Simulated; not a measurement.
Reactions of `NC#CCO`.

Isolated molecules relaxed with PBE0-D4/def2-TZVP; ΔE leaves out vibrations. CCSD(T)/CBS is the MP2 limit (def2-TZVPP, def2-QZVPP) plus CCSD(T) − MP2 in def2-TZVPP, frozen cores. This one scheme is used for every species. DFT in def2-TZVPP. Triplets are unrestricted, without spin–orbit coupling. For Ge outer-core shells are correlated without core-valence functions, which leaves a few kJ/mol of doubt a bond. Scalar relativity is left out up to krypton. One conformer a species, not always the lowest.

```tsv
reaction	CCSD(T)/CBS(def2) (eV)
`NC#CCO` + `CNC` → `CN(C)CO` + `C#CN`	?
`NC#CCO` → `C=CC(N)=O`	?
`NC#CCO` → `[CH2]` (triplet) + `NC#CO`	4.90
`NC#CCO` + H₂O → `OC#CCO` + NH₃	0.45
`NC#CCO` → `NC1=COC1`	0.05
`NC#CCO` → `C=C(O)C=N`	-1.33
`NC#CCO` + H₂S → `OCC#CS` + NH₃	-0.22
`NC#CCO` + `NC=C=O` → `O=C=CNCO` + `C#CN`	?
`NC#CCO` + `[OH][GeH3]` → `NC#C[O][GeH3]` + CH₃OH	0.85
`NC#CCO` → `CC(O)C#N`	-1.65
```

Task: Fill in the missing values. (An estimate is asked.)

Result: the program gave: `NC#CCO` + `CNC` → `CN(C)CO` + `C#CN`: +0.01 eV; `NC#CCO` → `C=CC(N)=O`: -2.04 eV; `NC#CCO` + `NC=C=O` → `O=C=CNCO` + `C#CN`: +0.28 eV.

Largest T1 diagnostic: 0.015, for `NC=C=O`.

Wall-clock times of runs on species here (3 to 14 atoms): PBE0-D4/def2-TZVPP single point (20 runs), 0.2 to 4.7 s each; PBE0-D4/def2-TZVP vibrational analysis (18 runs), 0.8 s to 3.4 min each. They ran on 2 to 4 threads of various AMD EPYC, Arm Neoverse and Intel Xeon processors (where recorded). Some hosts were shared, and the program was a development build.
